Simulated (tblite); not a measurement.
Method: GFN2-xTB as coded in tblite; computed harmonic values from a numerical Hessian at the method's own geometry, unscaled. This tight-binding method is rough: wavenumbers can miss measured ones by several per cent, in bad cases by 10 to 20. Modes of hydrogen on silicon can be 10 to 20 % off. One conformer each. Thermal functions are those of the rigid rotor and harmonic oscillator, without mixing of conformers.

Task: Order these by their zero-point energy, highest first (kJ/mol).
A. `C[C@@H]1C[C@@H](C)S(=O)(=O)O1`
B. `CCP1C=C([SiH3])CC1`
C. `C[C@@H]1[C@@H](F)COS1(=O)=O`
D. `c1cc(C)c(cc1[S-])C`
E. `N/C=C(/O)C=[NH2+]`
F. `C=Cc1ccc2[n-]nnc2c1`
G. `Cc1ccoc1`

Result: B (437.1), A (397.2), D (372.7), F (319.7), C (302.5), E (273.2), G (251.2).

| SMILES | atoms | mass (u) | symmetry number | modes under 300 cm⁻¹ | ZPE (kJ/mol) | S translation (J/(mol K)) | S rotation | S vibration | S | Cp |
| --- | --- | --- | --- | --- | --- | --- | --- | --- | --- | --- |
| CCP1C=C([SiH3])CC1 | 21 | 144.05 | 1 | 8 | 437.1 | 170.8 | 124.7 | 136.8 | 432.3 | 178.1 |
| C[C@@H]1C[C@@H](C)S(=O)(=O)O1 | 19 | 150.04 | 1 | 6 | 397.2 | 171.3 | 121.0 | 104.3 | 396.6 | 157.7 |
| Cc1ccc([S-])cc1C | 18 | 137.04 | 1 | 7 | 372.7 | 170.2 | 123.5 | 94.2 | 388.0 | 149.7 |
| C=Cc1ccc2[n-]nnc2c1 | 17 | 144.06 | 1 | 4 | 319.7 | 170.8 | 124.1 | 84.6 | 379.5 | 145.5 |
| C[C@@H]1[C@@H](F)COS1(=O)=O | 16 | 154.01 | 1 | 6 | 302.5 | 171.7 | 121.4 | 99.5 | 392.6 | 145.4 |
| N/C=C(/O)C=[NH2+] | 13 | 87.06 | 1 | 3 | 273.2 | 164.6 | 112.0 | 59.0 | 335.5 | 118.3 |
| Cc1ccoc1 | 12 | 82.04 | 1 | 2 | 251.2 | 163.8 | 108.1 | 39.7 | 311.6 | 90.7 |

Entropies and Cp are for 298.15 K and 1 bar.

Timing: 5 of the runs behind this (GFN2-xTB harmonic vibrations; inputs of 13 to 21 atoms) needed 0.37 to 1.1 s of wall time each (median 0.64 s), on one thread of various Arm Neoverse and Intel Xeon processors. The hosts were shared, so the times are rough.
